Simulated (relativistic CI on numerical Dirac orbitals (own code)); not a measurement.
# Line list: Electric-dipole lines, At LI

Calculated at this level of theory: Dirac-Coulomb-Breit CI, separate exchange-only KLI orbitals for each configuration, model QED (radiative potential, 1s self-energy scaled to tabulated hydrogen-like ionisation energies), unscaled Slater integrals (own radial code, finite nucleus).

CI space (outside the closed core [Ar] 3d10): 4s2.4p5, 4s.4p6, 4s2.4p4.4d, 4s2.4p4.4f, 4s.4p5.4d, 4s.4p5.4f, 4p6.4d, 4s2.4p3.4d.4f, 4s.4p4.4d2, 4p6.4f, 4s.4p4.4f2, 4p5.4d.4f, 4s2.4p4.5s, 4p6.5s, 4s2.4p4.5p, 4s2.4p3.4f.5s, 4s.4p4.4d.5s, 4s2.4p4.5d, 4s.4p5.5s, 4s2.4p4.5f, 4s.4p5.5p, 4s2.4p4.5g, 4s.4p5.5d, 4p5.4f.5s, 4s.4p5.5f, 4s2.4p4.6s, 4s.4p5.5g, 4s2.4p3.4d2, 4s2.4p2.4d3, 4s2.4p2.4d2.4f, 4s.4p3.4d3, 4s.4p3.4d2.4f, 4s2.4p2.4d2.5s, 4p5.4d2, 4p4.4d3, 4p4.4d2.4f, 4p4.4d2.5s, 4p5.4d.5s, 4p4.4d.4f.5s, 4p4.4d.5s2, 4s2.4p3.5s2, 4s2.4p2.4d.5s2, 4s2.4p2.4f.5s2, 4s.4p3.4d.5s2, 4s.4p3.4f.5s2. Double excitations out of closed p, d and f shells are left out; levels of such configurations are missing from the list, as are those of other unlisted configurations, and high levels can miss mixing partners. These lack a partner that the ground configuration has and come out too high: 4s2.4p4.5p, 4s2.4p4.5d, 4s.4p5.5s, 4s2.4p4.5f, 4s.4p5.5p.

```csv
λ vac (Å),Lower,Upper,A (s⁻¹),log gf,S velocity/length
29.083,4s2.4p3.4d2 2G°_7/2 [22],4s2.4p2.4d3 2D_5/2 [375],3.99e+12,0.48,0.91
29.328,4s2.4p4.4d 4D_3/2 [2],4s2.4p3.4d2 4P°_1/2 [96],5.73e+12,0.17,0.99
29.361,4s2.4p4.4d 2D_3/2 [7],4s2.4p3.4d2 2D°_3/2 [112],6.18e+12,0.50,0.99
29.427,4s2.4p4.4d 2F_7/2 [5],4s2.4p3.4d2 4G°_7/2 [100],1.99e+12,0.32,0.99
29.453,4s2.4p4.4d 4D_5/2 [3],4s2.4p3.4d2 4P°_3/2 [97],3.75e+12,0.29,0.98
29.559,4s2.4p4.4d 2F_7/2 [5],4s2.4p3.4d2 2F°_5/2 [99],3.01e+12,0.37,0.97
29.570,4s2.4p4.4d 2F_7/2 [5],4s2.4p3.4d2 2F°_7/2 [98],3.36e+12,0.55,0.99
29.573,4s2.4p4.4d 4F_9/2 [9],4s2.4p3.4d2 4D°_7/2 [139],5.03e+12,0.72,0.97
29.692,4s2.4p4.4d 2F_7/2 [8],4s2.4p3.4d2 4P°_5/2 [134],5.00e+12,0.60,0.97
29.693,4s2.4p4.4d 4D_5/2 [3],4s2.4p3.4d2 4D°_5/2 [95],2.24e+12,0.25,0.98
29.716,4s2.4p4.4d 2D_5/2 [11],4s2.4p3.4d2 2P°_3/2 [162],4.02e+12,0.33,0.97
29.794,4s2.4p4.4d 4F_9/2 [9],4s2.4p3.4d2 4F°_9/2 [133],2.72e+12,0.56,0.99
29.868,4s2.4p4.4d 2P_1/2 [10],4s2.4p3.4d2 2D°_3/2 [138],4.31e+12,0.36,1.00
29.884,4s2.4p4.4d 2D_5/2 [11],4s2.4p3.4d2 2D°_5/2 [159],4.20e+12,0.53,0.99
29.908,4s2.4p4.4d 2D_5/2 [11],4s2.4p3.4d2 2F°_7/2 [158],3.80e+12,0.61,1.01
29.927,4s2.4p4.4d 2F_7/2 [8],4s2.4p3.4d2 4D°_7/2 [131],3.38e+12,0.56,0.99
29.944,4s2.4p4.4d 2F_7/2 [8],4s2.4p3.4d2 2G°_9/2 [130],3.11e+12,0.62,1.01
29.980,4s2.4p5 2P°_3/2 [1],4s2.4p4.4d 2S_1/2 [26],6.10e+12,0.22,1.01
30.008,4s2.4p4.4d 4F_9/2 [9],4s2.4p3.4d2 4G°_11/2 [132],3.44e+12,0.75,1.01
30.054,4s2.4p5 2P°_3/2 [1],4s2.4p4.4d 2P_3/2 [25],3.99e+12,0.33,1.01
30.094,4s2.4p5 2P°_3/2 [1],4s2.4p4.4d 2D_5/2 [24],4.23e+12,0.54,1.02
30.249,4s2.4p4.4d 4F_9/2 [9],4s2.4p3.4d2 2H°_9/2 [128],1.23e+12,0.23,0.99
30.384,4s2.4p5 2P°_1/2 [6],4s2.4p4.4d 2D_3/2 [94],3.23e+12,0.25,1.02
30.491,4s2.4p3.4d2 2G°_7/2 [22],4s2.4p2.4d3 2G_7/2 [351],3.74e+12,0.62,0.96
30.740,4s2.4p4.4d 2D_5/2 [24],4s2.4p3.4d2 2G°_7/2 [369],3.81e+12,0.64,1.00
30.892,4s2.4p4.4d 2D_5/2 [13],4s2.4p3.4d2 2F°_7/2 [153],2.17e+12,0.40,0.99
31.288,4s2.4p4.4d 2F_7/2 [5],4s2.4p3.4d2 2G°_9/2 [89],1.18e+12,0.24,1.01
31.399,4s2.4p4.4d 4D_3/2 [2],4s2.4p3.4d2 4G°_5/2 [85],1.11e+12,-0.01,1.01
31.476,4s2.4p4.4d 4D_5/2 [3],4s2.4p3.4d2 4H°_7/2 [86],1.33e+12,0.20,1.01
36.713,4s2.4p4.4d 4D_5/2 [3],4s.4p5.4d 4D°_5/2 [73],1.01e+12,0.09,0.97
36.955,4s2.4p4.4d 2F_7/2 [5],4s.4p5.4d 4F°_7/2 [74],8.14e+11,0.12,0.97
37.971,4s2.4p4.4d 4F_9/2 [9],4s.4p5.4d 4F°_9/2 [78],8.46e+11,0.26,0.97
42.497,4s2.4p4.4d 2G_7/2 [21],4s2.4p4.4f 4G°_9/2 [196],1.12e+12,0.48,1.00
42.635,4s2.4p4.4d 2G_7/2 [21],4s2.4p4.4f 2H°_9/2 [195],1.22e+12,0.52,0.99
42.655,4s2.4p4.4d 4F_5/2 [18],4s2.4p4.4f 4G°_7/2 [192],1.90e+12,0.62,0.99
43.283,4s2.4p4.4d 2F_7/2 [5],4s2.4p4.4f 2G°_9/2 [58],1.71e+12,0.68,1.00
43.910,4s2.4p4.4d 2D_5/2 [24],4s2.4p3.4d2 2F°_7/2 [216],2.17e+12,0.70,0.99
44.730,4s2.4p4.4d 4D_5/2 [3],4s2.4p4.4f 4F°_7/2 [52],6.28e+11,0.18,0.99
47.367,4s2.4p5 2P°_1/2 [6],4s2.4p4.4d 2D_3/2 [48],1.34e+12,0.25,1.02
47.457,4s2.4p4.4d 2G_9/2 [32],4s2.4p3.4d2 2H°_11/2 [210],1.11e+12,0.65,1.00
47.615,4s2.4p4.4d 2F_7/2 [8],4s2.4p3.4d2 4F°_9/2 [63],6.71e+11,0.36,0.99
47.862,4s2.4p5 2P°_3/2 [1],4s2.4p4.4d 2D_5/2 [13],1.16e+12,0.38,1.03
48.206,4s2.4p4.4d 4F_9/2 [9],4s2.4p4.4f 4G°_11/2 [62],8.27e+11,0.54,0.99
48.621,4s2.4p5 2P°_3/2 [1],4s2.4p4.4d 2P_3/2 [12],8.16e+11,0.06,1.01
48.707,4s2.4p4.4d 2D_5/2 [13],4s2.4p3.4d2 2F°_7/2 [70],1.31e+12,0.57,0.99
```

Terms are leading LS components. Brackets give the number of a level in order of energy, since labels repeat. The list gives strong lines, with weight on those to low levels, among the lowest 400 of 9444 levels, so that lines to higher ones, which can be the strongest, are missing. Levels whose partners in the same complex of configurations lie outside the list can be far off, and so can their lines. Rates are taken at the computed energies, electric ones in the length gauge. A velocity-to-length ratio far from 1 marks an uncertain rate.

At this charge energies of transitions that change n are usually good to better than 1 %, and those within a shell (Δn = 0) to a few per cent.

LS names give the leading component of a level, which can be under half, so a name can repeat, a term be missing and a line seem to break the LS rules.

Run time: the calculation behind this took 18 s on one thread of AMD EPYC 7R43 (Zen 3). The host was shared, so the time is rough.
